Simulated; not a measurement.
All-electron atom: Fm in [Rn] 5f12 7s2.

Method: scalar-relativistic Kohn-Sham, PBE, spin-polarised, spherical densities, point nucleus; open shells are filled with parallel spins first (spin-orbit coupling, left out, can overturn this in heavy ions); computed with a radial shooting solver on a logarithmic mesh with Libxc functionals.

Energy parts (eV):
part                       energy
total                  -945151.37
kinetic                1161657.12
electron-nucleus      -2439240.85
Hartree                 347424.80
exchange-correlation    -14992.43

Orbitals (lengths in bohr, moments of r in powers of bohr):
| orbital | occ. | eigenvalue (eV) | <r> |
|---|---|---|---|
| 1s down | 1 | -142993.9 | 0.01196 |
| 1s up | 1 | -142993.9 | 0.01196 |
| 2s up | 1 | -27628.72 | 0.05020 |
| 2s down | 1 | -27628.71 | 0.05020 |
| 2p up | 3 | -22143.59 | 0.04811 |
| 2p down | 3 | -22143.58 | 0.04811 |
| 3s up | 1 | -7154.695 | 0.1299 |
| 3s down | 1 | -7154.415 | 0.1299 |
| 3p up | 3 | -5662.973 | 0.1364 |
| 3p down | 3 | -5662.672 | 0.1364 |
| 3d up | 5 | -4546.014 | 0.1247 |
| 3d down | 5 | -4545.776 | 0.1247 |
| 4s up | 1 | -1907.086 | 0.2790 |
| 4s down | 1 | -1906.907 | 0.2790 |
| 4p up | 3 | -1422.343 | 0.3047 |
| 4p down | 3 | -1422.198 | 0.3047 |
| 4d up | 5 | -996.7785 | 0.3149 |
| 4d down | 5 | -996.6143 | 0.3149 |
| 4f up | 7 | -566.4294 | 0.3047 |
| 4f down | 7 | -566.1629 | 0.3047 |
| 5s up | 1 | -437.6205 | 0.5662 |
| 5s down | 1 | -436.7923 | 0.5659 |
| 5p up | 3 | -282.5857 | 0.6435 |
| 5p down | 3 | -281.5280 | 0.6431 |
| 5d up | 5 | -137.0578 | 0.7435 |
| 5d down | 5 | -135.8399 | 0.7431 |
| 6s up | 1 | -60.5617 | 1.249 |
| 6s down | 1 | -59.5176 | 1.253 |
| 6p up | 3 | -25.2371 | 1.606 |
| 6p down | 3 | -24.5286 | 1.616 |
| 5f up | 7 | -5.5072 | 1.117 |
| 5f down | 5 | -4.3694 | 1.133 |
| 7s up | 1 | -4.0876 | 3.831 |
| 7s down | 1 | -4.0046 | 3.870 |

The highest occupied level is 7s down at -4.005 eV. For comparison, the ionisation energy in NIST's Atomic Spectra Database is 6.5 eV (semi-empirical). In exact Kohn-Sham theory the highest level is minus the ionisation energy, but local and semilocal functionals leave it too shallow, through self-interaction and a potential that decays too fast; potentials with the right tail come closer. Spin moment in Bohr magnetons: 2. The density falls to 0.001 e/bohr^3 at r = 5.01 bohr. Summed over all electrons, <r^2> = 87.74 bohr^2, which gives a Langevin (diamagnetic) susceptibility term of -69.5 x 10^-6 cm^3/mol.

Cost: the calculation behind this took 0.58 s (wall time) on one thread (processor not recorded).
